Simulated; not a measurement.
Reactions of C5H4O3 (`CC1=CC(=O)OC1=O`).

Calculated with an electronic-structure code (gas phase, PBE0-D4/def2-TZVP geometries, no zero-point term in ΔE). CCSD(T)/CBS adds triple-zeta CCSD(T) − MP2 to the extrapolated MP2 energy (def2 sets, frozen cores). This one scheme is used for every species, atoms too. Double bonds are as drawn, so ΔE can hold a change between cis and trans. DFT in def2-TZVPP. B3LYP here is the variant with VWN-RPA as its local correlation; programs differ in this. No spin–orbit coupling; open shells (•) take unrestricted orbitals. Spin–orbit coupling would lower the free atoms: a little for C, O. One conformer a species, not always the lowest.

```
                                                             reaction  B2PLYP (kcal/mol)  PBE-D4 (kcal/mol)  B3LYP-D4 (kcal/mol)  ωB97X-V (kcal/mol)  CCSD(T)/CBS(def2) (kcal/mol)
        `CC1=CC(=O)OC1=O` + `CC(=O)O` → `CC(=O)OC1=CC(=O)OC1=O` + CH₄               14.1               12.9                 12.8                13.8                          14.7
`CC1=CC(=O)OC1=O` + `OC([SiH3])S` → `CSC(O)[SiH3]` + `O=C1C=CC(=O)O1`                6.3                6.3                  6.4                 6.4                           5.9
        `CC1=CC(=O)OC1=O` + `C/N=C\N` → `C/N=C/NC` + `O=C1C=CC(=O)O1`                9.8               10.5                 10.0                10.1                          10.4
                      `CC1=CC(=O)OC1=O` + H₂ → `O=C1C=CC(=O)O1` + CH₄              -11.1               -8.6                 -9.9                -9.7                          -9.9
                               `CC1=CC(=O)OC1=O` → 5 C• + 4 H• + 3 O•             1378.5             1459.3               1388.7              1393.0                        1385.5
             `CC1=CC(=O)OC1=O` → `O=C1C=CC(=O)O1` + `[CH2]` (triplet)              108.3              112.7                109.3               113.3                         110.3
```

Largest T1 diagnostic: 0.017, for `O=C1C=CC(=O)O1`.

Wall-clock times of runs on species here (2 to 15 atoms): PBE-D4/def2-TZVPP single point (11 runs), 0.1 to 4.5 s each on 2 to 4 threads, plus one NVIDIA H100 GPU for 2 of the runs; PBE0-D4/def2-TZVP vibrational analysis (10 runs), 0.15 s to 5.8 min each on 2 to 4 threads, plus one NVIDIA H100 GPU for 2 of the runs. They ran on various AMD EPYC, Arm Neoverse and Intel Xeon processors (where recorded). Some hosts and some GPUs were shared, and the program was a development build.
